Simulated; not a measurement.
Results of a calculation; reference values are marked as such.
All-electron atom: Ta V in [Kr] 4d10 4f14 5s2 5p5 5d1 6p1 (not the ground configuration). Level of theory: Dirac Kohn-Sham, XLYP, spin-unpolarised, spherical densities, point nucleus; open shells fill j = l - 1/2 first (a radial shooting solver on a logarithmic mesh with Libxc functionals).

Radial electron density D(r) = 4 pi r^2 rho(r):

| r (bohr) | D(r) (e/bohr) |
|---|---|
| 0.002287 | 24.92 |
| 0.002663 | 30.50 |
| 0.003075 | 36.63 |
| 0.00358 | 44.00 |
| 0.004168 | 52.23 |
| 0.004814 | 60.65 |
| 0.005604 | 69.93 |
| 0.006524 | 79.16 |
| 0.007595 | 87.77 |
| 0.008771 | 94.72 |
| 0.01021 | 100.1 |
| 0.01189 | 102.9 |
| 0.01384 | 102.8 |
| 0.01598 | 100.5 |
| 0.01861 | 96.48 |
| 0.02166 | 92.67 |
| 0.02521 | 91.21 |
| 0.02912 | 93.73 |
| 0.0339 | 101.3 |
| 0.03947 | 112.6 |
| 0.04558 | 123.9 |
| 0.05306 | 131.8 |
| 0.06177 | 132.0 |
| 0.07191 | 123.9 |
| 0.08305 | 112.5 |
| 0.09668 | 103.7 |
| 0.1126 | 104.1 |
| 0.131 | 112.8 |
| 0.1513 | 120.7 |
| 0.1762 | 118.4 |
| 0.2051 | 101.7 |
| 0.2369 | 79.97 |
| 0.2757 | 63.95 |
| 0.321 | 62.32 |
| 0.3737 | 69.51 |
| 0.4316 | 73.21 |
| 0.5024 | 66.73 |
| 0.5849 | 52.08 |
| 0.6809 | 36.68 |
| 0.7864 | 26.01 |
| 0.9155 | 19.17 |
| 1.066 | 14.63 |
| 1.241 | 10.62 |
| 1.433 | 7.054 |
| 1.668 | 4.053 |
| 1.942 | 2.176 |
| 2.243 | 1.270 |
| 2.611 | 0.8105 |
| 3.039 | 0.5255 |
| 3.538 | 0.2952 |
| 4.086 | 0.1369 |
| 4.757 | 0.04533 |
| 5.538 | 0.01023 |
| 6.447 | 0.001486 |
| 7.446 | 0.0001533 |

D(r) has 4 maxima, at r = 0.0128, 0.0575, 0.160, 0.428 bohr, and minima at 0.0248, 0.104, 0.301 bohr, inside which lie 2.02, 11.14, 29.82 electrons.

Run time: the calculation behind this took 0.31 s of wall time on one thread (processor not recorded).
